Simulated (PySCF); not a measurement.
Two species compared at the same levels of theory.

First species: C3H10OSi2.
SMILES: `C(O[SiH2]C[SiH3])=C`

Second species: C₅H₁₂OSSi.
SMILES: `CS[SiH]1CCOCC1`

Levels: B3LYP/def2-SVPD for HOMO energy, LUMO energy, HOMO–LUMO gap and static isotropic polarisability; TDDFT B3LYP/def2-SVPD for lowest singlet excitation; TDA B3LYP/def2-SVPD for lowest triplet excitation (Tamm–Dancoff); ΔSCF B3LYP/def2-SVPD for vertical ionisation energy. Geometries: PBE0-D3(BJ)/def2-SVP. Each species is one conformer at its optimised geometry, gas phase, non-relativistic unless stated. Electronic properties by PySCF.

The conformers computed, where there is a choice (atom-mapped SMILES and torsion angles):
- `[CH2:1]=[CH:2][O:3][SiH2:4][CH2:5][SiH3:6]`: C1–C2–O3–Si4 -179°, C2–O3–Si4–C5 180°, O3–Si4–C5–Si6 180°

The conformers of `CS[SiH]1CCOCC1` aren't listed.

Values for the first species:

| Property | Result |
| --- | --- |
| HOMO energy | -6.60 eV |
| LUMO energy | -0.16 eV |
| HOMO–LUMO gap | 6.44 eV |
| Lowest singlet excitation | 5.65 eV |
| Lowest triplet excitation (Tamm–Dancoff) | 4.24 eV |
| Static isotropic polarisability | 98.8 au |
| Vertical ionisation energy | 8.92 eV |

Task: Estimate the same properties for the second species, and the change in each.

Result: 
```tsv
property	first	second	second less first
HOMO energy	-6.60 eV	-6.54 eV	+0.06 eV
LUMO energy	-0.16 eV	-0.07 eV	+0.09 eV
HOMO–LUMO gap	6.44 eV	6.47 eV	+0.03 eV
lowest singlet excitation	5.65 eV	5.38 eV	-0.27 eV
lowest triplet excitation (Tamm–Dancoff)	4.24 eV	5.06 eV	+0.82 eV
static isotropic polarisability	98.8 au	109.9 au	+11.1 au
vertical ionisation energy	8.92 eV	8.57 eV	-0.35 eV
```

On the first: The 10 singlets span 5.65 to 7.65 eV, and their oscillator strengths add up to 0.55. No computed singlet falls in the visible range (750 to 380 nm, 1.65 to 3.26 eV); S1 lies 2.39 eV above its blue end.

On the second: S1 lies 1.09 eV below the HOMO–LUMO gap; its leading configuration is HOMO→LUMO, weight 0.96. No computed singlet falls in the visible range (750 to 380 nm, 1.65 to 3.26 eV); S1 lies 2.12 eV above its blue end.

Time and hardware: of two timed runs behind this (TDDFT B3LYP/def2-SVPD; inputs of 16 to 20 atoms), the shorter took 54 s of wall time and the longer 7.1 min, on one thread of Arm Neoverse N1 (where recorded). Some hosts were shared with other jobs.
